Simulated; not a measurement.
Reactions of C3H8ClFOSi, SMILES `CC(C)O[SiH](F)Cl`.

Program: an electronic-structure code. Geometries: PBE0-D4/def2-TZVP. ΔE: electronic, gas phase. CBS: MP2 limit from def2 TZ/QZ plus the TZ coupled-cluster correction, frozen cores. This one scheme is used for every species, atoms too. Functionals use def2-TZVPP. No spin–orbit coupling; open shells (•) take unrestricted orbitals. Spin–orbit coupling would lower the free atoms: a little for C, Cl, F, O, Si. Each species was taken in one conformer, which may not be the lowest.

```
                                              reaction  CCSD(T)/CBS(def2) (kcal/mol)
        `CC(C)O[SiH](F)Cl` → `CC(C)[O]`• + `F[SiH]Cl`•                         130.6
          `CC(C)O[SiH](F)Cl` → `F[SiH2]Cl` + `CC(C)=O`                          46.9
    `CC(C)O[SiH](F)Cl` + H–F → `CC(C)O[SiH](F)F` + HCl                             ?
`CC(C)O[SiH](F)Cl` → 3 C• + Cl• + F• + 8 H• + O• + Si•                             ?
              `CC(C)O[SiH](F)Cl` → `CC(C)O[Si]F` + HCl                          59.2
      `CC(C)O[SiH](F)Cl` + H₂ → `CC(C)O[SiH2]Cl` + H–F                          32.4
```

Q: Fill in the missing values. (Best estimate.)

A: the program gave: `CC(C)O[SiH](F)Cl` + H–F → `CC(C)O[SiH](F)F` + HCl: -10.5 kcal/mol; `CC(C)O[SiH](F)Cl` → 3 C• + Cl• + F• + 8 H• + O• + Si•: +1425.9 kcal/mol.

Largest T1 diagnostic: 0.017, for `CC(C)[O]`•.

Wall-clock times of runs on species here (2 to 15 atoms): PBE0-D4/def2-TZVPP single point (11 runs), 0.05 to 9.5 s each on 2 to 4 threads, plus one NVIDIA H100 GPU for 3 of the runs; PBE0-D4/def2-TZVP relaxation (11 runs), 0.15 s to 3.3 min each on 2 to 4 threads, plus one NVIDIA H100 GPU for 3 of the runs. They ran on AMD EPYC 7R13 or Intel Xeon at 2.5 GHz (where recorded). Some hosts and some GPUs were shared, and the program was a development build.
